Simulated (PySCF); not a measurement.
## NQR parameters of SMILES [H][Tc](<-[C-]#[O+])(<-[C-]#[O+])(<-[C-]#[O+])(<-[C-]#[O+])<-[C-]#[O+], C₅HO₅Tc

Geometry:
| atom | x (Å) | y (Å) | z (Å) |
| --- | --- | --- | --- |
| Tc1 | 0.011 | -0.007 | 0.088 |
| H2 | 0.000 | -0.007 | 1.793 |
| C3 | 0.015 | -0.007 | -1.896 |
| O4 | 0.012 | -0.008 | -3.039 |
| C5 | 1.984 | 0.013 | 0.291 |
| O6 | 3.110 | 0.024 | 0.462 |
| C7 | -1.964 | -0.026 | 0.273 |
| O8 | -3.091 | -0.036 | 0.436 |
| C9 | -0.010 | 1.962 | 0.313 |
| O10 | -0.021 | 3.084 | 0.510 |
| C11 | 0.030 | -1.977 | 0.311 |
| O12 | 0.040 | -3.099 | 0.508 |

Level of theory for the field gradients with picture change: PBE0/pcSseg-1 (x2c-TZVPall-2c with s functions decontracted on Tc), spin–orbit X2C-1e with SNSO screening, no solvent, finite nuclei, structure from PBE0-D3(BJ)/def2-SVP (PySCF 2.14.0).

Quadrupole moments (barn): 99Tc -0.129, 17O -0.02558. Density functionals give field gradients at transition metals only roughly, most of all for d10 centres.

(1) Give Vzz, the asymmetry η and eQq/h.

(2) What do the heavy atoms' gradients become without picture change?

Results:

(1) 
```json
{"nucleus": "99Tc", "atoms": "Tc1", "Vzz (au)": "-1.055", "η": "0.02", "eQq/h (MHz)": "32.0"}
{"nucleus": "17O", "atoms": "O4", "Vzz (au)": "-0.260", "η": "0.02", "eQq/h (MHz)": "1.56"}
{"nucleus": "17O", "atoms": "O6/O8/O10/O12", "Vzz (au)": "-0.283", "η": "0.65", "eQq/h (MHz)": "1.70"}
```

(2) 
```
atoms  with picture change  without
  Tc1               -1.055   -1.050
```

Vzz in au. Without picture change the untransformed operator acts on decoupled orbitals, whose amplitude near the nucleus is too large, though p and d parts of opposite sign can make the total fall.

Time and hardware: the PySCF run behind this (12 atoms in its input) took 7 min of wall time on one thread of Intel Xeon Platinum 8488C, with a peak memory of 1.9 GiB. The host was shared, so the time is rough.
